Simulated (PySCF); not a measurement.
PySCF input for 4-fluoro-2,3-dihydrofuran (C4H5FO), SMILES FC1=COCC1, ωB97X/def2-TZVP. The structure is a stationary point at PBE-D3(BJ)/def2-SVP. A frequency run showed that this geometry is not a minimum. Other conformers were not sampled.

```python
import numpy as np
from pyscf import gto, scf, dft, lo
from pyscf.data import radii
from pyscf.prop.polarizability import rks as pol

mol = gto.M(
    atom='''
    F     0.01259751   -2.11567332   -0.00000000
    C    -0.03693081   -0.77481020    0.00000000
    C    -1.14031693   -0.00064923    0.00000000
    O    -0.87040403    1.34096494   -0.00000000
    C     0.57851208    1.48756590    0.00000000
    C     1.20733045    0.06961175   -0.00000000
    H    -2.19983196   -0.28416919    0.00000001
    H     0.85749484    2.07658523    0.89781162
    H     0.85749483    2.07658523   -0.89781163
    H     1.84156413   -0.12298511    0.89311126
    H     1.84156412   -0.12298511   -0.89311125
    ''',
    basis='def2-TZVP',
    charge=0,
    spin=0,
    symmetry=True,
    max_memory=1600,
    verbose=4,
)
mf = dft.RKS(mol, xc='wb97x').density_fit(auxbasis='def2-universal-jkfit')
mf.grids.level = 3
mf.conv_tol = 1e-10
mf.max_cycle = 100
mf.kernel()
mf.analyze()

# [left out here: the lines that compute and print the populations, bond orders and multipoles]
```

Output:

```
[...]
MO #172 (A" #61), energy= 4.26070681626041 occ= 0
MO #173 (A' #112), energy= 4.27529179489422 occ= 0
MO #174 (A' #113), energy= 4.34011912013478 occ= 0
MO #175 (A' #114), energy= 4.42620559969638 occ= 0
MO #176 (A" #62), energy= 4.44149425639747 occ= 0
MO #177 (A' #115), energy= 4.46925393151694 occ= 0
MO #178 (A" #63), energy= 4.64176828776115 occ= 0
MO #179 (A' #116), energy= 4.70264444731961 occ= 0
MO #180 (A' #117), energy= 4.7469629491815 occ= 0
MO #181 (A' #118), energy= 4.78181454722133 occ= 0
MO #182 (A' #119), energy= 4.84100066159362 occ= 0
MO #183 (A' #120), energy= 4.89469270159935 occ= 0
MO #184 (A' #121), energy= 5.04187314038835 occ= 0
MO #185 (A' #122), energy= 5.07229954785316 occ= 0
MO #186 (A' #123), energy= 5.37502612461698 occ= 0
MO #187 (A" #64), energy= 5.47650736346818 occ= 0
MO #188 (A' #124), energy= 5.6584135789868 occ= 0
MO #189 (A" #65), energy= 5.79219607483661 occ= 0
MO #190 (A" #66), energy= 5.90558253954744 occ= 0
MO #191 (A' #125), energy= 5.92052823818876 occ= 0
MO #192 (A' #126), energy= 6.26750028874264 occ= 0
MO #193 (A' #127), energy= 6.34823071056955 occ= 0
MO #194 (A" #67), energy= 6.76363444484471 occ= 0
MO #195 (A' #128), energy= 6.89423213204477 occ= 0
MO #196 (A" #68), energy= 6.92545699177762 occ= 0
MO #197 (A' #129), energy= 6.9737309523202 occ= 0
MO #198 (A" #69), energy= 6.97473424194571 occ= 0
MO #199 (A" #70), energy= 7.09183735998463 occ= 0
MO #200 (A' #130), energy= 7.12325779501098 occ= 0
MO #201 (A' #131), energy= 7.23180139403665 occ= 0
MO #202 (A' #132), energy= 7.32928121713853 occ= 0
MO #203 (A" #71), energy= 7.36375361194832 occ= 0
MO #204 (A' #133), energy= 7.56830260230602 occ= 0
MO #205 (A' #134), energy= 7.65700241431636 occ= 0
MO #206 (A" #72), energy= 8.43705042528513 occ= 0
MO #207 (A' #135), energy= 8.54728458745149 occ= 0
MO #208 (A" #73), energy= 8.8559628243641 occ= 0
MO #209 (A' #136), energy= 8.98173956342607 occ= 0
MO #210 (A' #137), energy= 9.08523456475346 occ= 0
MO #211 (A' #138), energy= 22.2128265010076 occ= 0
MO #212 (A' #139), energy= 22.4773720080342 occ= 0
MO #213 (A' #140), energy= 22.5150799351475 occ= 0
MO #214 (A' #141), energy= 22.967666887614 occ= 0
MO #215 (A' #142), energy= 43.9890002774193 occ= 0
MO #216 (A' #143), energy= 57.2637649602461 occ= 0
 ** Mulliken pop on meta-lowdin orthogonal AOs  **
 ** Mulliken pop  **
pop of  0 F 1s            1.99997
pop of  0 F 2s            1.82193
pop of  0 F 3s            0.00427
pop of  0 F 4s            0.00060
pop of  0 F 5s            0.00001
pop of  0 F 2px           1.95654
pop of  0 F 2py           1.53558
pop of  0 F 2pz           1.93090
pop of  0 F 3px           0.00388
pop of  0 F 3py           0.00140
pop of  0 F 3pz           0.00198
pop of  0 F 4px           0.00017
pop of  0 F 4py           0.00018
pop of  0 F 4pz           0.00027
pop of  0 F 3dxy          0.00120
pop of  0 F 3dyz          0.00135
pop of  0 F 3dz^2         0.00114
pop of  0 F 3dxz          0.00002
pop of  0 F 3dx2-y2       0.00333
pop of  0 F 4dxy          0.00012
pop of  0 F 4dyz          0.00010
pop of  0 F 4dz^2         0.00013
pop of  0 F 4dxz          0.00001
pop of  0 F 4dx2-y2       0.00036
pop of  0 F 4f-3          0.00013
pop of  0 F 4f-2          0.00000
pop of  0 F 4f-1          0.00008
pop of  0 F 4f+0          0.00003
pop of  0 F 4f+1          0.00000
pop of  0 F 4f+2          0.00005
pop of  0 F 4f+3          0.00006
pop of  1 C 1s            1.99992
pop of  1 C 2s            0.91947
pop of  1 C 3s            0.00581
pop of  1 C 4s            0.00043
pop of  1 C 5s            0.00015
pop of  1 C 2px           1.01987
pop of  1 C 2py           0.70387
pop of  1 C 2pz           1.10504
pop of  1 C 3px           0.00657
pop of  1 C 3py           0.00923
pop of  1 C 3pz           0.00286
pop of  1 C 4px           0.00049
pop of  1 C 4py           0.00062
pop of  1 C 4pz           0.00013
pop of  1 C 3dxy          0.00395
pop of  1 C 3dyz          0.00414
pop of  1 C 3dz^2         0.00173
pop of  1 C 3dxz          0.00174
pop of  1 C 3dx2-y2       0.00087
pop of  1 C 4dxy          0.00027
pop of  1 C 4dyz          0.00010
pop of  1 C 4dz^2         0.00020
pop of  1 C 4dxz          0.00012
pop of  1 C 4dx2-y2       0.00093
pop of  1 C 4f-3          0.00083
pop of  1 C 4f-2          0.00003
pop of  1 C 4f-1          0.00070
pop of  1 C 4f+0          0.00054
pop of  1 C 4f+1          0.00047
pop of  1 C 4f+2          0.00016
pop of  1 C 4f+3          0.00037
pop of  2 C 1s            1.99991
pop of  2 C 2s            0.96862
pop of  2 C 3s            0.00484
pop of  2 C 4s            0.00083
pop of  2 C 5s            0.00016
pop of  2 C 2px           1.10093
pop of  2 C 2py           0.80792
pop of  2 C 2pz           1.04885
pop of  2 C 3px           0.00450
pop of  2 C 3py           0.01131
pop of  2 C 3pz           0.00261
pop of  2 C 4px           0.00100
pop of  2 C 4py           0.00060
pop of  2 C 4pz           0.00023
pop of  2 C 3dxy          0.00318
pop of  2 C 3dyz          0.00529
pop of  2 C 3dz^2         0.00215
pop of  2 C 3dxz          0.00142
pop of  2 C 3dx2-y2       0.00188
pop of  2 C 4dxy          0.00024
pop of  2 C 4dyz          0.00007
pop of  2 C 4dz^2         0.00016
pop of  2 C 4dxz          0.00007
pop of  2 C 4dx2-y2       0.00072
pop of  2 C 4f-3          0.00065
pop of  2 C 4f-2          0.00001
pop of  2 C 4f-1          0.00044
pop of  2 C 4f+0          0.00052
pop of  2 C 4f+1          0.00085
pop of  2 C 4f+2          0.00009
pop of  2 C 4f+3          0.00042
pop of  3 O 1s            1.99996
pop of  3 O 2s            1.62041
pop of  3 O 3s            0.00453
pop of  3 O 4s            0.00050
pop of  3 O 5s            0.00002
pop of  3 O 2px           1.39891
pop of  3 O 2py           1.45125
pop of  3 O 2pz           1.85855
pop of  3 O 3px           0.00475
pop of  3 O 3py           0.00407
pop of  3 O 3pz           0.00486
pop of  3 O 4px           0.00017
pop of  3 O 4py           0.00017
pop of  3 O 4pz           0.00055
pop of  3 O 3dxy          0.00123
pop of  3 O 3dyz          0.00171
pop of  3 O 3dz^2         0.00284
pop of  3 O 3dxz          0.00061
pop of  3 O 3dx2-y2       0.00431
pop of  3 O 4dxy          0.00009
pop of  3 O 4dyz          0.00006
pop of  3 O 4dz^2         0.00030
pop of  3 O 4dxz          0.00007
pop of  3 O 4dx2-y2       0.00017
pop of  3 O 4f-3          0.00011
pop of  3 O 4f-2          0.00004
pop of  3 O 4f-1          0.00018
pop of  3 O 4f+0          0.00016
pop of  3 O 4f+1          0.00014
pop of  3 O 4f+2          0.00000
pop of  3 O 4f+3          0.00016
pop of  4 C 1s            1.99992
pop of  4 C 2s            1.00976
pop of  4 C 3s            0.00311
pop of  4 C 4s            0.00058
pop of  4 C 5s            0.00004
pop of  4 C 2px           0.75594
pop of  4 C 2py           1.04946
pop of  4 C 2pz           1.14055
pop of  4 C 3px           0.00596
pop of  4 C 3py           0.00368
pop of  4 C 3pz           0.00326
pop of  4 C 4px           0.00025
pop of  4 C 4py           0.00026
pop of  4 C 4pz           0.00041
pop of  4 C 3dxy          0.00196
pop of  4 C 3dyz          0.00118
pop of  4 C 3dz^2         0.00209
pop of  4 C 3dxz          0.00279
pop of  4 C 3dx2-y2       0.00190
pop of  4 C 4dxy          0.00029
pop of  4 C 4dyz          0.00043
pop of  4 C 4dz^2         0.00017
pop of  4 C 4dxz          0.00000
pop of  4 C 4dx2-y2       0.00028
pop of  4 C 4f-3          0.00005
pop of  4 C 4f-2          0.00011
pop of  4 C 4f-1          0.00091
pop of  4 C 4f+0          0.00005
pop of  4 C 4f+1          0.00030
pop of  4 C 4f+2          0.00008
pop of  4 C 4f+3          0.00043
pop of  5 C 1s            1.99991
pop of  5 C 2s            1.00962
pop of  5 C 3s            0.00230
pop of  5 C 4s            0.00071
pop of  5 C 5s            0.00004
pop of  5 C 2px           1.06374
pop of  5 C 2py           1.00368
pop of  5 C 2pz           1.12755
pop of  5 C 3px           0.00308
pop of  5 C 3py           0.00366
pop of  5 C 3pz           0.00209
pop of  5 C 4px           0.00050
pop of  5 C 4py           0.00038
pop of  5 C 4pz           0.00041
pop of  5 C 3dxy          0.00154
pop of  5 C 3dyz          0.00028
pop of  5 C 3dz^2         0.00183
pop of  5 C 3dxz          0.00151
pop of  5 C 3dx2-y2       0.00078
pop of  5 C 4dxy          0.00022
pop of  5 C 4dyz          0.00015
pop of  5 C 4dz^2         0.00017
pop of  5 C 4dxz          0.00035
pop of  5 C 4dx2-y2       0.00041
pop of  5 C 4f-3          0.00030
pop of  5 C 4f-2          0.00004
pop of  5 C 4f-1          0.00009
pop of  5 C 4f+0          0.00003
pop of  5 C 4f+1          0.00105
pop of  5 C 4f+2          0.00014
pop of  5 C 4f+3          0.00026
pop of  6 H 1s            0.84948
pop of  6 H 2s            0.00675
pop of  6 H 3s            0.00294
pop of  6 H 2px           0.00093
pop of  6 H 2py           0.00021
pop of  6 H 2pz           0.00017
pop of  7 H 1s            0.87594
pop of  7 H 2s            0.00484
pop of  7 H 3s            0.00239
pop of  7 H 2px           0.00016
pop of  7 H 2py           0.00034
pop of  7 H 2pz           0.00064
pop of  8 H 1s            0.87594
pop of  8 H 2s            0.00484
pop of  8 H 3s            0.00239
pop of  8 H 2px           0.00016
pop of  8 H 2py           0.00034
pop of  8 H 2pz           0.00064
pop of  9 H 1s            0.87725
pop of  9 H 2s            0.00420
pop of  9 H 3s            0.00220
pop of  9 H 2px           0.00031
pop of  9 H 2py           0.00009
pop of  9 H 2pz           0.00051
pop of  10 H 1s           0.87725
pop of  10 H 2s           0.00420
pop of  10 H 3s           0.00220
pop of  10 H 2px          0.00031
pop of  10 H 2py          0.00009
pop of  10 H 2pz          0.00051
 [note: PySCF takes these on meta-Lowdin orbitals]
 ** Mulliken atomic charges  **
charge of    0F =     -0.26580
charge of    1C =      0.20840
charge of    2C =      0.02953
charge of    3O =     -0.36087
charge of    4C =      0.01383
charge of    5C =     -0.22684
charge of    6H =      0.13953
charge of    7H =      0.11569
charge of    8H =      0.11569
charge of    9H =      0.11543
charge of   10H =      0.11543
Dipole moment(X, Y, Z, Debye):  1.26285,  0.91891,  0.00000
Mulliken charges [-0.2062  0.1293 -0.0217 -0.2961 -0.0034 -0.2073  0.1597  0.1057  0.1057
  0.1172  0.1172] spin [0. 0. 0. 0. 0. 0. 0. 0. 0. 0. 0.]
lowdin charges [ 0.1758 -0.3261 -0.2471  0.185  -0.2359 -0.2276  0.1401  0.1265  0.1265
  0.1413  0.1413] spin [0. 0. 0. 0. 0. 0. 0. 0. 0. 0. 0.]
meta_lowdin charges [-0.2658  0.2084  0.0295 -0.3609  0.0138 -0.2268  0.1395  0.1157  0.1157
  0.1154  0.1154] spin [0. 0. 0. 0. 0. 0. 0. 0. 0. 0. 0.]
IAO charges [-0.2725  0.2165  0.0049 -0.3684 -0.0411 -0.2884  0.1703  0.1451  0.1451
  0.1443  0.1443] spin [0. 0. 0. 0. 0. 0. 0. 0. 0. 0. 0.]
bond order F1-C2: Mayer 1.045, Wiberg (Lowdin) 1.726
bond order F1-C3: Mayer 0.017, Wiberg (Lowdin) 0.146
bond order C2-C3: Mayer 1.820, Wiberg (Lowdin) 1.921
bond order C2-O4: Mayer 0.050, Wiberg (Lowdin) 0.216
bond order C3-O4: Mayer 1.052, Wiberg (Lowdin) 1.573
bond order C2-C5: Mayer 0.001, Wiberg (Lowdin) 0.184
bond order C3-C5: Mayer 0.027, Wiberg (Lowdin) 0.205
bond order O4-C5: Mayer 0.928, Wiberg (Lowdin) 1.339
bond order C2-C6: Mayer 1.007, Wiberg (Lowdin) 1.181
bond order C3-C6: Mayer -0.015, Wiberg (Lowdin) 0.249
bond order C5-C6: Mayer 0.992, Wiberg (Lowdin) 1.175
bond order C3-H7: Mayer 0.953, Wiberg (Lowdin) 0.869
bond order C5-H8: Mayer 0.969, Wiberg (Lowdin) 0.891
bond order C5-H9: Mayer 0.969, Wiberg (Lowdin) 0.891
bond order C6-H10: Mayer 0.955, Wiberg (Lowdin) 0.851
bond order C6-H11: Mayer 0.955, Wiberg (Lowdin) 0.851
dipole / D [1.2628 0.9189 0.    ] traceless quadrupole (Buckingham) / D A [[ 5.0037  4.8299  0.    ]
 [ 4.8299 -5.3932 -0.    ]
 [ 0.     -0.      0.3894]]
ESP charges [-0.2151  0.2355 -0.1821 -0.2483 -0.0521 -0.0742  0.1991  0.1023  0.1023
  0.0663  0.0663]
Isotropic polarizability 48.3985891261
Polarizability anisotropy 16.3832059774
 [note: in bohr^3; PySCF takes this from the diagonal elements only, leaving out xy = -2.16, so the full anisotropy is slightly larger]
```

Self-consistency was reached.

Cost: roughly 120 core-seconds.
